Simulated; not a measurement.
Am XXX, configuration [Kr] 4d10 4f14 5s2 5p3 5d1 (not the ground configuration).

All-electron calculation, Dirac Kohn-Sham, PBE, spin-unpolarised, spherical densities, finite nucleus; open shells are shared between the two j in proportion to 2j + 1; Fermi nuclear charge, rms radius 5.9048 fm. Program: a radial shooting solver on a logarithmic mesh with Libxc functionals.

Energy parts (eV):
part                       energy
total                  -819983.23
kinetic                1022731.86
electron-nucleus      -2078065.40
Hartree                 248293.03
exchange-correlation    -12942.70

Orbitals (lengths in bohr, moments of r in powers of bohr; r(max) is where P^2 peaks):
1s1/2: occ. 2; eigenvalue (eV) -125909.5; r(max) 0.007664; small-component weight 1.37e-01
2s1/2: occ. 2; eigenvalue (eV) -24472.36; r(max) 0.04622; small-component weight 3.26e-02
2p1/2: occ. 2; eigenvalue (eV) -23684.12; r(max) 0.03265; small-component weight 3.28e-02
2p3/2: occ. 4; eigenvalue (eV) -19187.64; r(max) 0.04198; small-component weight 2.73e-02
3s1/2: occ. 2; eigenvalue (eV) -6835.976; r(max) 0.1306; small-component weight 1.13e-02
3p1/2: occ. 2; eigenvalue (eV) -6470.785; r(max) 0.1205; small-component weight 1.12e-02
3p3/2: occ. 4; eigenvalue (eV) -5423.305; r(max) 0.1389; small-component weight 9.63e-03
3d3/2: occ. 4; eigenvalue (eV) -4841.762; r(max) 0.1065; small-component weight 9.53e-03
3d5/2: occ. 6; eigenvalue (eV) -4632.671; r(max) 0.1114; small-component weight 9.13e-03
4s1/2: occ. 2; eigenvalue (eV) -2344.910; r(max) 0.2893; small-component weight 4.19e-03
4p1/2: occ. 2; eigenvalue (eV) -2177.018; r(max) 0.2846; small-component weight 4.10e-03
4p3/2: occ. 4; eigenvalue (eV) -1894.843; r(max) 0.3194; small-component weight 3.49e-03
4d3/2: occ. 4; eigenvalue (eV) -1626.687; r(max) 0.3061; small-component weight 3.29e-03
4d5/2: occ. 6; eigenvalue (eV) -1574.630; r(max) 0.3159; small-component weight 3.15e-03
4f5/2: occ. 6; eigenvalue (eV) -1222.471; r(max) 0.2650; small-component weight 2.82e-03
4f7/2: occ. 8; eigenvalue (eV) -1208.166; r(max) 0.2691; small-component weight 2.77e-03
5s1/2: occ. 2; eigenvalue (eV) -1069.545; r(max) 0.5774; small-component weight 1.62e-03
5p1/2: occ. 1; eigenvalue (eV) -997.7373; r(max) 0.5872; small-component weight 1.55e-03
5p3/2: occ. 2; eigenvalue (eV) -911.1580; r(max) 0.6457; small-component weight 1.38e-03
5d3/2: occ. 0.4; eigenvalue (eV) -798.7628; r(max) 0.6684; small-component weight 1.26e-03
5d5/2: occ. 0.6; eigenvalue (eV) -782.9322; r(max) 0.6843; small-component weight 1.22e-03

The highest occupied level is 5d5/2 at -782.93 eV. The electron density at the nucleus is 7.883e+06 e/bohr^3.

Run time: the calculation behind this took 0.13 s (wall time) on one thread (processor not recorded).
